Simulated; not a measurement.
Reaction (formal hydrolysis of a C–Sn bond): `C=C=[C](F)[SnH3]` + H₂O → `C=C=C(O)F` + `[SnH4]`

Calculated with an electronic-structure code (gas phase, PBE0-D4/def2-TZVP geometries, no zero-point term in ΔE). CCSD(T)/CBS adds triple-zeta CCSD(T) − MP2 to the extrapolated MP2 energy (def2 sets, frozen cores). This one scheme is used for every species. DFT in def2-TZVPP. B3LYP here is the variant with VWN-RPA as its local correlation; programs differ in this. def2 core potentials past Kr. For Sn outer-core shells are correlated without core-valence functions, which leaves a few kJ/mol of doubt a bond. Each species was taken in one conformer, which may not be the lowest.

`C=C=[C](F)[SnH3]`:

```xyz
10

C    -1.237   -1.383   -1.363
C    -0.583   -0.990   -0.309
C     0.088   -0.508    0.694
F     0.274   -1.237    1.824
Sn    0.964    1.445    0.698
H    -2.305   -1.210   -1.462
H    -0.740   -1.908   -2.174
H     0.297    2.342    1.985
H     0.596    2.159   -0.802
H     2.648    1.290    0.910
```

H₂O:

```xyz
3

O     0.155   -0.180    0.308
H     0.274    0.735    0.046
H    -0.429   -0.555   -0.354
```

`C=C=C(O)F`:

```xyz
8

C     0.243   -0.906   -1.256
C     0.242   -0.145   -0.201
C     0.214    0.617    0.856
O    -0.856    1.094    1.513
F     1.315    1.047    1.455
H     0.249   -0.491   -2.262
H     0.245   -1.992   -1.180
H    -1.652    0.777    1.074
```

`[SnH4]`:

Cartesian coordinates in Å:
```
Sn 0.000 0.000 0.000
H -0.976 0.367 -1.347
H -0.918 0.157 1.427
H 1.321 1.075 0.054
H 0.573 -1.599 -0.134
```

```
             level  ΔE (kcal/mol)  difference from CCSD(T)/CBS
            PBE-D4            8.5                         -5.0
         r2SCAN-D4            7.9                         -5.6
           PBE0-D4            8.2                         -5.3
          B3LYP-D4            9.4                         -4.1
           ωB97X-V            8.2                         -5.3
           ωB97M-V            9.0                         -4.5
            B2PLYP            9.8                         -3.7
               PBE            7.5                         -6.0
            r2SCAN            7.6                         -5.9
              PBE0            7.3                         -6.2
             B3LYP            7.9                         -5.6
     HF/def2-TZVPP            6.2                         -7.3
    MP2/def2-TZVPP           13.0                         -0.5
SCS-MP2/def2-TZVPP           11.8                         -1.7
   CCSD/def2-TZVPP           10.5                         -3.0
CCSD(T)/def2-TZVPP           11.0                         -2.5
     HF/def2-QZVPP            6.6                         -6.9
    MP2/def2-QZVPP           14.6                          1.1
SCS-MP2/def2-QZVPP           13.3                         -0.2
      HF/CBS(def2)            6.6                         -6.9
     MP2/CBS(def2)           15.5                          2.0
    CCSD/CBS(def2)           12.9                         -0.6
       CCSD(T)/CBS           13.5                            0
```

Largest T1 diagnostic among the species: 0.014.

The D4 term adds +1.5 kcal/mol with B3LYP and +0.9 kcal/mol with PBE0; it sums over pairs of atoms, weighted by their polarisabilities, and B3LYP, whose exchange is more repulsive, gets the larger term. In def2-TZVPP, CCSD(T) changes the Hartree–Fock value by +4.8 kcal/mol (the triples alone add +0.5 kcal/mol) and MP2 changes it by +6.8 kcal/mol.

CCSD(T)/CBS has its own doubt, a few kJ/mol and more with outer-core shells, so smaller differences from it don't rank the levels.

Wall-clock times of runs on species here (3 to 10 atoms): PBE-D4/def2-TZVPP single point (4 runs), 0.25 to 2 s each on 2 to 4 threads; r2SCAN-D4/def2-TZVPP single point (4 runs), 0.45 to 3.6 s each on 2 to 4 threads; B97M-V/def2-TZVPP single point (3 runs), 0.55 to 8 s each on 2 threads; wB97M-V/def2-TZVPP single point (4 runs), 0.55 to 8 s each on 2 to 4 threads; PBE0-D4/def2-TZVP relaxation (4 runs), 0.8 to 50 s each on 2 to 4 threads; CCSD(T)/def2-TZVPP single point (4 runs), 0.3 to 76 s each on 2 to 4 threads. They ran on various AMD EPYC and Arm Neoverse processors (where recorded). Some hosts were shared, so the times are rough. The program was a development build.
